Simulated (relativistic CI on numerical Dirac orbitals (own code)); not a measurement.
Cf3+: 5f valence photoemission

Computed with this model: Dirac-Coulomb-Breit CI, orbitals from a KLI potential per configuration, QED by a radiative potential, valence Slater integrals scaled by 0.8, multiplet model of photoemission in the sudden approximation; configurations [Rn] 5f9 → [Rn] 5f8; 300 K; Lorentzian 0.14 eV and Gaussian 0.3 eV FWHM. Energies are those of the free ion, without screening or charge transfer. The energies are binding energies and can lie tens of eV above those of solids. S is read from ⟨S²⟩ = S(S + 1).

Field parameters in Wybourne normalisation. The field is a parameter set, without covalency.

free ion: ground-state S = 2.19, centroid 38.19 eV. Peaks (eV, height): 35.9 (100), 36.6 (49), 37.9 (35), 38.5 (92), 38.9 (85), 40.1 (45), 40.8 (12), 42.6 (7).

D3d, B20 = 2260, B40 = 2860, B43 = 1500, B60 = -900, B63 = 210, B66 = 560 cm⁻¹: ground-state S = 2.20, centroid 38.20 eV. Peaks (eV, height): 36.0 (96), 36.6 (47), 38.0 (34), 38.6 (100), 40.2 (37), 40.9 (9).

Strongest unbroadened transitions for D3d, B20 = 2260, B40 = 2860, B43 = 1500, B60 = -900, B63 = 210, B66 = 560 cm⁻¹:

```
Energy (eV)  Relative strength
      35.96              100.0
      35.97               77.3
      36.00               22.4
      36.56               38.3
      36.71               55.9
      37.90               34.1
      37.99               21.1
      38.55               95.0
      38.61               25.3
      38.65               14.7
      38.68               23.4
      38.72               19.8
      38.94               36.2
      38.99               20.4
      39.01               49.0
      39.06               12.8
      39.41               11.0
      39.58               14.9
```
